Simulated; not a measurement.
Po IV, 81 electrons, occupied as [Hg] 6p1. All-electron calculation, Dirac Kohn-Sham, PBEsol, spin-unpolarised, spherical densities, finite nucleus; open shells are shared between the two j in proportion to 2j + 1; Fermi nuclear charge, rms radius 5.5628 fm. Program: a radial shooting solver on a logarithmic mesh with Libxc functionals.

Spin-orbit splittings of the eigenvalues, e(l+1/2) - e(l-1/2), with zeta = 2 splitting/(2l+1) and mean radii in bohr:

| shell | occ. | splitting (eV) | zeta (eV) | <r> j=l-1/2 | <r> j=l+1/2 |
|---|---|---|---|---|---|
| 2p | 6 | 2455 | 1637 | 0.05292 | 0.06209 |
| 3p | 6 | 551.5 | 367.6 | 0.1587 | 0.1754 |
| 3d | 10 | 116.5 | 46.60 | 0.1521 | 0.1571 |
| 4p | 6 | 136.9 | 91.28 | 0.3705 | 0.4054 |
| 4d | 10 | 25.56 | 10.22 | 0.4080 | 0.4190 |
| 4f | 14 | 5.980 | 1.709 | 0.4261 | 0.4321 |
| 5p | 6 | 27.25 | 18.17 | 0.8587 | 0.9460 |
| 5d | 10 | 3.500 | 1.400 | 1.143 | 1.180 |
| 6p | 1 | 3.696 | 2.464 | 2.200 | 2.417 |

Timing: the calculation behind this took 0.12 s of wall time on one thread (processor not recorded).
